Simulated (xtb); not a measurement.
Someone meant to run GFN2-xTB with ALPB(water) (xtb 6.7.1) on CHOS, charge +1, singlet, at a GFN2-xTB geometry.

The xtb input:
```
$ xtb mol.xyz --gfn 2 --chrg 1 --uhf 0 --alpb water --json

# file mol.xyz
4
O    -0.05168487    0.00758199   -1.62217986
C     0.02888989   -0.02120432   -0.40228227
S    -0.02233192    0.02665716    1.10304489
H     0.59745029   -0.35994452   -2.25758581
```

The log (banner, timings and long lists left out):

```
########################################################################
[ERROR] Program stopped due to fatal error
-2- reading geometry input 'mol.xyz' failed
-1- Error: Atom number missmatch in xyz file
 --> mol.xyz:1:1
  |
1 | 4
  | ^ found 3 atoms in input
  |
########################################################################
```

**Question.** Why isn't this the intended calculation, and what should change?

**Answer.** The XYZ file lacks its comment line. The program stops before any SCF cycle: `-1- Error: Atom number missmatch in xyz file`. Mend: add the second line.
```diff
 4
+
```
The mended run converges to -9.54753 Eh.
